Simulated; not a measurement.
A set of 12 reactions (silylene extrusion), with CCSD(T)/CBS values in kJ/mol:

```csv
reaction,ΔE
`C[SiH]([SiH3])BO` → `OB[SiH3]` + `C[SiH]`,238.4
`CO[SiH2]CO` → `COCO` + `[SiH2]`,338.8
`C[SiH2][CH2][SbH2]` → `[CH3][SbH2]` + `C[SiH]`,241.4
`C[SiH2]B(N)Cl` → `CB(N)Cl` + `[SiH2]`,212.1
`B[Si](C)(O)F` → `BF` + `C[Si]O`,168.7
`B[Si](C)(O)F` → `C[Si]F` + `BO`,135.4
`[SiH3]C1=CCC1` → `C1=CCC1` + `[SiH2]`,242.6
`CNC(=N)[SiH3]` → `CNC=N` + `[SiH2]`,230.4
`CO[SiH2]CO` → CH₃OH + `CO[SiH]`,163.8
`F[Si](F)(F)O[SiH3]` → F₂ + `F[Si]O[SiH3]`,1005.4
`[SiH3]O[SiH2][GaH2]` → `[SiH3][O][GaH2]` + `[SiH2]`,262.3
`FC([SiH3])(Cl)Cl` → `FC(Cl)Cl` + `[SiH2]`,220.4
```

Computed with an electronic-structure code on PBE0-D4/def2-TZVP structures; ΔE is electronic, products minus reactants. CBS: MP2 limit from def2 TZ/QZ plus the TZ coupled-cluster correction, frozen cores. This one scheme is used for every species. Functionals use def2-TZVPP. B3LYP here is the variant with VWN-RPA as its local correlation; programs differ in this. def2 core potentials past Kr. For Ga, Sb outer-core shells are correlated without core-valence functions, which leaves a few kJ/mol of doubt a bond. Scalar relativity is left out up to krypton. One conformer a species, not always the lowest.

Q: Give the mean, mean absolute and largest difference (level minus CCSD(T)/CBS, kJ/mol) for: PBE-D4, r2SCAN-D4, PBE0-D4, ωB97X-V, ωB97M-V, PBE, r2SCAN, B3LYP, CCSD/def2-TZVPP, MP2/def2-QZVPP, SCS-MP2/def2-QZVPP, HF/CBS(def2), MP2/CBS(def2), CCSD/CBS(def2). (Best estimate.)

A: the program gave:
```tsv
level	mean	mean absolute	largest
PBE-D4	-6.6	14.9	-84.4
r2SCAN-D4	15.1	16.6	22.2
PBE0-D4	6.7	11.3	-27.4
ωB97X-V	5.2	9.1	-23.2
ωB97M-V	-9.6	9.6	-32.0
PBE	-15.8	16.6	-89.2
r2SCAN	12.6	14.2	19.5
B3LYP	-24.2	24.2	-47.9
CCSD/def2-TZVPP	-11.1	11.1	-17.6
MP2/def2-QZVPP	16.4	16.4	40.9
SCS-MP2/def2-QZVPP	3.9	5.1	18.1
HF/CBS(def2)	-14.8	26.1	68.0
MP2/CBS(def2)	19.7	19.7	45.9
CCSD/CBS(def2)	-2.4	5.4	14.4
```

The largest T1 diagnostic in the set is 0.015, for `CO[SiH]` (customary mark 0.02).

CCSD(T)/CBS is a level of theory with its own doubt, and the functionals carry their triple-zeta basis error, so these figures describe this set and don't rank the functionals.

Wall-clock times of runs on species here (2 to 14 atoms): PBE-D4/def2-TZVPP single point (28 runs), 0.3 to 3.1 s each; wB97X-V/def2-TZVPP single point (28 runs), 0.5 to 9 s each; MP2/def2-QZVPP single point (18 runs), 9.5 to 28 s each; PBE0-D4/def2-TZVP vibrational analysis (27 runs), 0.9 s to 3.4 min each. They ran on 2 to 4 threads of various AMD EPYC, Arm Neoverse and Intel Xeon processors (where recorded). Some hosts were shared with other jobs. The program was a development build.
